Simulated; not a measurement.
Program: an electronic-structure code.

The input (input.yaml):

```yaml
crystal:
  periodic: [false, false, false]
  atoms:
    - { symbol: Si, position_ang: [-0.061512, -0.103531, -0.039718] }
    - { symbol: "N", position_ang: [-0.082087, -0.062297, 1.630662] }
    - { symbol: H, position_ang: [0.36956, 0.909917, 1.726521] }
    - { symbol: H, position_ang: [0.59072, -0.666164, 2.085077] }
    - { symbol: H, position_ang: [1.292092, -0.10269, -0.585241] }
    - { symbol: "N", position_ang: [-0.779949, 1.471218, -0.532816] }
    - { symbol: H, position_ang: [-0.511458, 1.816114, -1.471815] }
    - { symbol: H, position_ang: [-1.831433, 1.516362, -0.445176] }
    - { symbol: "N", position_ang: [-0.969322, -1.469676, -0.450054] }
    - { symbol: H, position_ang: [-1.839363, -1.685452, 0.031336] }
    - { symbol: H, position_ang: [-0.479211, -2.216086, -1.045099] }
basis:
  gaussian: { orbitals: STO-3G }
hamiltonian:
  xc: { name: BHLYP }
md:
  timestep: 0.5
  n_steps: 25
  ensemble: nvt
  temperature: 500.0
  initial_velocities: maxwell_boltzmann
  seed: 289911
  friction: 0.05
```

Command:

```bash
$ dft run input.yaml --threads 1 --pin off --max-ram 2048MiB --backend cpu --events-out ev --progress --plain --runs-dir out
```

Does this input run?

The input was rejected before any iteration.

```
Error: YAML parse error: error: line 22 column 13: unknown variant `nvt`, expected one of nve, nve_milne, nvt_langevin, nvt_nose_hoover, npt_langevin
  --> <input>:22:13
   |
20 |   timestep: 0.5
21 |   n_steps: 25
22 |   ensemble: nvt
   |             ^ unknown variant `nvt`, expected one of nve, nve_milne, nvt_langevin, nvt_nose_hoover, npt_langevin
23 |   temperature: 500.0
24 |   initial_velocities: maxwell_boltzmann
```

Timing: the BHLYP/STO-3G dynamics run behind this (11 atoms in its input) lasted 0.03 s of wall time on one thread of Arm Neoverse V1. The host was shared with other jobs. The program was a development build.
